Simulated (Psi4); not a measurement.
H4ClGaO (SMILES O.[Cl][GaH2]), singlet, geometry from GFN2-xTB (such geometries of metal compounds can be far from the true shape); PBE0/cc-pV(Q+d)Z run with Psi4 1.11.

Psi4 was given this input:
```
memory 2 GB

molecule mol {
0 1
  Ga    0.621070   -0.170897    0.011279
  H     1.220484   -0.808711    1.291820
  H     1.597334    0.397033   -1.051592
  Cl   -1.295423   -0.735592   -0.584850
  O     0.037858    1.728544    0.893367
  H    -0.898835    1.961639    0.881873
  H     0.547185    2.424544    1.323759
}

set basis cc-pv(q+d)z
set reference rks

energy('pbe0')
print_variables()
```

Question: Predict the main parts of the log of this Psi4 run.

Answer: 
```
   => Loading Basis Set <=

    Name: CC-PV(Q+D)Z
    Role: ORBITAL
    Keyword: BASIS

         ---------------------------------------------------------
                                   SCF
               by Justin Turney, Rob Parrish, Andy Simmonett
                          and Daniel G. A. Smith
                              RKS Reference
         ---------------------------------------------------------

  ==> Geometry <==

    Molecular point group: c1
    Full point group: C1

    Geometry (in Angstrom), charge = 0, multiplicity = 1:

       Center              X                  Y                   Z               Mass
    ------------   -----------------  -----------------  -----------------  -----------------
         GA           0.616235041086    -0.123701773711     0.034840806196    68.925573500000
         H            1.215649041086    -0.761515773711     1.315381806196     1.007825032230
         H            1.592499041086     0.444228226289    -1.028030193804     1.007825032230
         CL          -1.300257958914    -0.688396773711    -0.561288193804    34.968852682000
         O            0.033023041086     1.775739226289     0.916928806196    15.994914619570
         H           -0.903669958914     2.008834226289     0.905434806196     1.007825032230
         H            0.542350041086     2.471739226289     1.347320806196     1.007825032230

  Running in c1 symmetry.

  Rotational constants: A =      0.25988  B =      0.12192  C =      0.08601 [cm^-1]
  Rotational constants: A =   7790.91533  B =   3655.18167  C =   2578.62270 [MHz]
  Nuclear repulsion =  273.319531309145702

  Charge       = 0
  Multiplicity = 1
  Electrons    = 60
  Nalpha       = 30
  Nbeta        = 30

  ==> Algorithm <==

  SCF Algorithm Type is DF.
  DIIS enabled.
  MOM disabled.
  Fractional occupation disabled.
  Guess Type is SAD.
  Energy threshold   = 1.00e-06
  Density threshold  = 1.00e-06
  Integral threshold = 1.00e-12

  ==> Primary Basis <==

  Basis Set: CC-PV(Q+D)Z
    Blend: CC-PV(Q+D)Z
    Number of shells: 93
    Number of basis functions: 307
    Number of Cartesian functions: 374
    Spherical Harmonics?: true
    Max angular momentum: 4

  ==> DFT Potential <==

   => LibXC <=

    Version 7.1.2
    S. Lehtola, C. Steigemann, M. J. T. Oliveira, and M. A. L. Marques,  SoftwareX 7, 1–5 (2018) (10.1016/j.softx.2017.11.002)

   => Composite Functional: PBE0 <=

    PBE0 Hyb-GGA Exchange-Correlation Functional

[...]
   @DF-RKS iter   5: -2462.35022885137232   -2.67085e-01   4.02507e-04 DIIS/ADIIS
   @DF-RKS iter   6: -2462.35443384546079   -4.20499e-03   1.63050e-04 DIIS/ADIIS
   @DF-RKS iter   7: -2462.35533262310446   -8.98778e-04   3.57525e-05 DIIS
   @DF-RKS iter   8: -2462.35537399983332   -4.13767e-05   6.93489e-06 DIIS
   @DF-RKS iter   9: -2462.35537564052038   -1.64069e-06   2.09843e-06 DIIS
   @DF-RKS iter  10: -2462.35537583615678   -1.95636e-07   2.81441e-07 DIIS
  Energy and wave function converged.

  ==> Post-Iterations <==

   Electrons on quadrature grid:
      Ntotal   =   59.9999431827 ; deviation = -5.682e-05

    Orbital Energies [Eh]
    ---------------------

    Doubly Occupied:

[...]
    Virtual:

[...]
     307A     42.989926

    Final Occupation by Irrep:
              A
    DOCC [    30 ]
    NA   [    30 ]
    NB   [    30 ]

  @DF-RKS Final Energy: -2462.35537583615678

   => Energetics <=

    Nuclear Repulsion Energy =            273.3195313091457024
    One-Electron Energy =               -3971.8851402978420992
    Two-Electron Energy =                1321.5049824113789327
    DFT Exchange-Correlation Energy =     -85.2947492588393459
    Empirical Dispersion Energy =           0.0000000000000000
    VV10 Nonlocal Energy =                  0.0000000000000000
    Total Energy =                      -2462.3553758361567816

Computation Completed

Properties will be evaluated at   0.000000,   0.000000,   0.000000 [a0]

Properties computed using the SCF density matrix

 Multipole Moments:

 ------------------------------------------------------------------------------------
     Multipole            Electronic (a.u.)      Nuclear  (a.u.)        Total (a.u.)
 ------------------------------------------------------------------------------------

 L = 1.  Multiply by 2.5417464519 to convert [e a0] to [Debye]
 Dipole X            :          0.5983313           -0.5481841            0.0501472
 Dipole Y            :         -3.7036394            5.3511367            1.6474973
 Dipole Z            :         -1.8130834            2.6715122            0.8584288
 Magnitude           :                                                    1.8584031

 ------------------------------------------------------------------------------------

  Variable Map:
  ----------------------------------------------------------------------------
[...]
  Array Variable Map:
  ----------------------------------------------------------------------------
[...]
[...]
```
